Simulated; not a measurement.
Al I, 13 electrons, occupied as [Ne] 3p1 3d2 (not the ground configuration). Method: non-relativistic Kohn-Sham, PBE, spin-polarised, spherical densities, point nucleus; open shells are filled with parallel spins first; computed with a radial shooting solver on a logarithmic mesh with Libxc functionals.

Local quantities along the radius. ELF = 1/(1 + alpha^2) is the electron localisation function; alpha = (tau - tau_W)/tau_unif compares the Pauli kinetic energy density with that of the uniform gas (summed over spins).

```
   r/bohr * ELF (the largest magnitude, 1, reaches the edge; | marks zero)
 0.004469 |                                                      *
 0.005913 |                                                      *
 0.007886 |                                                      *
  0.01043 |                                                      *
  0.01392 |                                                      *
  0.01841 |                                                      *
  0.02436 |                                                      *
  0.03249 |                                                      *
  0.04299 |                                                      *
  0.05734 |                                                      *
  0.07587 |                                                     *
   0.1012 |                                                   *
   0.1339 |                                     *
   0.1786 |              *
   0.2363 |           *
   0.3152 |                           *
    0.417 |                                          *
   0.5562 |                                               *
   0.7359 |                                             *
   0.9737 |                                  *
    1.299 |     *
    1.718 |  *
    2.292 |            *
    3.032 |              *
    4.044 |           *
    5.351 |       *
    7.137 |   *
    9.443 | *
     12.6 *
    16.67 *
```

On this mesh the ELF has minima near r = 0.20, 1.5 bohr, which separate the shells, and maxima near 0.56 (0.86), 2.6 (0.28).

Self-consistent cycle (total energy in hartree, residual of the potential): 1: -241.405754, 1e+00; 2: -241.454442, 7e-01; 3: -241.489721, 4e-02; 4: -241.490032, 1e-02; 5: -241.490093, 3e-03; 6: -241.490097, 2e-04; 7: -241.490098, 2e-04; 8: -241.490098, 8e-06; 9: -241.490098, 6e-06; 10: -241.490098, 3e-07; 11: -241.490098, 5e-07; 12: -241.490098, 5e-08; 13: -241.490098, 7e-09; 14: -241.490098, 6e-10.

The calculation behind this took 0.19 s of wall time on one thread (processor not recorded).
